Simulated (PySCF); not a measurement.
**Structure from NMR data**

Molecular formula: C₆H₉FO₂. Simulated spectra:

$^{1}$H NMR (300 MHz, computed): δ 5.98 (m, 1H), 5.94 (m, 1H), 5.62 (m, 1H), 4.44 (m, 1H), 3.71 (m, 1H), 3.54 (m, 1H), 3.52 (m, 1H), 3.37 (m, 1H), 3.09 (m, 1H).

$^{13}$C{$^{1}$H} NMR (computed): δ 142.8 (CH), 128.2 (CH2), 106.7 (C), 73.6 (CH2), 66.7 (CH2), 62.6 (CH2).

[PySCF: PBE0-D3(BJ)/def2-SVP geometry; σ from GIAO-PBE0/pcSseg-1; single conformer; in vacuum; non-relativistic Hamiltonian]

Referencing at the same level of theory: $^{1}$H (σref 31.27), $^{13}$C (σref 184.41) vs TMS.

Problem. Which candidate is it?
A. CO[C@@H]1C=COC[C@@H]1F
B. C[C@@H]1O[C@@H](F)C12COC2
C. C[C@@H]1O[C@H](F)C12COC2
D. C=C[C@@]1(F)COCCO1
E. C[C@@H]1OCCC(=O)[C@@H]1F
F. CCOC1=C(F)COC1

Solution. D. 

1. Rings plus π bonds: 2 (1 ring in the answer).
2. 6 carbon signals for 6 carbons: no two carbons are equivalent.
3. Carbon types of the structure: 1 × C, 1 × CH, 4 × CH2, which accounts for all hydrogens.
4. δC 142.8: alkene CH; an sp2 carbon of a C=C bond.
5. δC 128.2: terminal =CH2 carbon; as expected for a trigonal carbon in a double bond.
6. δC 106.7: allylic fully substituted sp3 carbon bonded to F and O; 2 electronegative neighbours deshield it.
7. δC 73.6, 66.7, 62.6: sp3 CH2 bonded to O; pulled downfield by the heteroatom.
8. δH 4.44, 3.71, 3.54, 3.52, 3.37, 3.09: hydrogen on an sp3 CH2 bonded to O; its carbon carries O, an electronegative neighbour.

The others: CO[C@@H]1C=COC[C@@H]1F would give 7 signals for carbon-bound and other non-exchanging H, not 9; C[C@@H]1O[C@@H](F)C12COC2 would give 7 signals for carbon-bound and other non-exchanging H, not 9; CCOC1=C(F)COC1 would give 4 signals for carbon-bound and other non-exchanging H, not 9; C[C@@H]1O[C@H](F)C12COC2 would give 7 signals for carbon-bound and other non-exchanging H, not 9; C[C@@H]1OCCC(=O)[C@@H]1F would give 7 signals for carbon-bound and other non-exchanging H, not 9.

Splittings by $^{19}$F in the carbon and heteronuclear signals aren't shown, as no couplings were computed. Shifts are as computed. Against solution values, carbons near 30 ppm lie about +2 ppm off and those near 130 ppm about +5 ppm. Of 1211 compounds with measured shifts, 218 miss one by over three times the rms of a fit or turn the order of signals round; such compounds aren't used in these exercises. Multiplicities follow the n + 1 count of equivalent neighbours, as no J values were calculated; m marks all less simple cases, F and P coupling included.

Cost: 6 timed runs behind this (PBE0/pcSseg-1 NMR shielding; inputs of 18 atoms) took 32 s to 2.2 min of wall time each (median 67 s), on one thread of various Arm Neoverse and Intel Xeon processors. The hosts were shared with other jobs, which can slow a run.
